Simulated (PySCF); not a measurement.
Someone proposes this structure and relaxes it. FeN, multiplicity 4.

```xyz
2

Fe     0.0015    -0.0179    -1.0035
N     -0.0015     0.0179     1.0035
```
Charge 0, spin multiplicity 4.

**Question.** What does the optimisation end at, by PBE0-D3(BJ)/def2-SVP, unrestricted, density fitting as run in PySCF?

**Answer.** The optimiser reports convergence, but the SCF then moved to another state, on which the largest gradient component is 0.058 Eh/bohr. The end point is not a stationary point of that state (6 evaluations).
